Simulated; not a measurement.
One change: `BCC(O)[SiH3]` becomes `BCC(B)O`.

PBE0-D4/def2-TZVP geometries, multiplicity 1. Each molecule was computed in one conformer, which needn't be the lowest.

```csv
property,`BCC(O)[SiH3]`
HOMO–LUMO gap (ωB97M-V/def2-TZVPP) / eV,10.38
HOMO energy (ωB97M-V/def2-TZVPP) / eV,-9.68
HOMO–LUMO gap (PBE/def2-TZVPP) / eV,3.66
size of the dipole moment (PBE/def2-TZVPP) / D,1.22
LUMO energy (B3LYP/def2-TZVPP) / eV,-1.48
LUMO energy (ωB97M-V/def2-TZVPP) / eV,0.70
```

Problem. What does the change do to each property? (Best estimate.)

Solution. Computed: 
| property | `BCC(B)O` | shift |
| --- | --- | --- |
| HOMO–LUMO gap (ωB97M-V/def2-TZVPP) / eV | 10.59 | 0.21 |
| HOMO energy (ωB97M-V/def2-TZVPP) / eV | -10.38 | -0.70 |
| HOMO–LUMO gap (PBE/def2-TZVPP) / eV | 3.56 | -0.10 |
| size of the dipole moment (PBE/def2-TZVPP) / D | 1.81 | 0.59 |
| LUMO energy (B3LYP/def2-TZVPP) / eV | -1.95 | -0.47 |
| LUMO energy (ωB97M-V/def2-TZVPP) / eV | 0.21 | -0.49 |

With PBE0 the HOMO falls by 0.57 eV and the LUMO falls by 0.47 eV, so the gap widens by about 0.10 eV. PBE moves the HOMO by -0.38 eV and ωB97M-V by -0.70 eV. Dipoles are sizes alone; their direction can turn.

B3LYP here is the variant with VWN-RPA as its local correlation; programs differ in this.

Positive LUMOs are unbound, so they and the gaps depend on the basis.

Wall-clock times of runs on species here (13 to 14 atoms): PBE0-D4/def2-TZVPP single point (2 runs), 2.1 to 4.5 s each; wB97M-V/def2-TZVPP single point (2 runs), 8 to 17 s each; PBE0-D4/def2-TZVP relaxation (2 runs), 43 to 81 s each. They ran on 4 threads of Arm Neoverse V1 or Arm Neoverse V2. The hosts were shared, so the times are rough. The program was a development build.
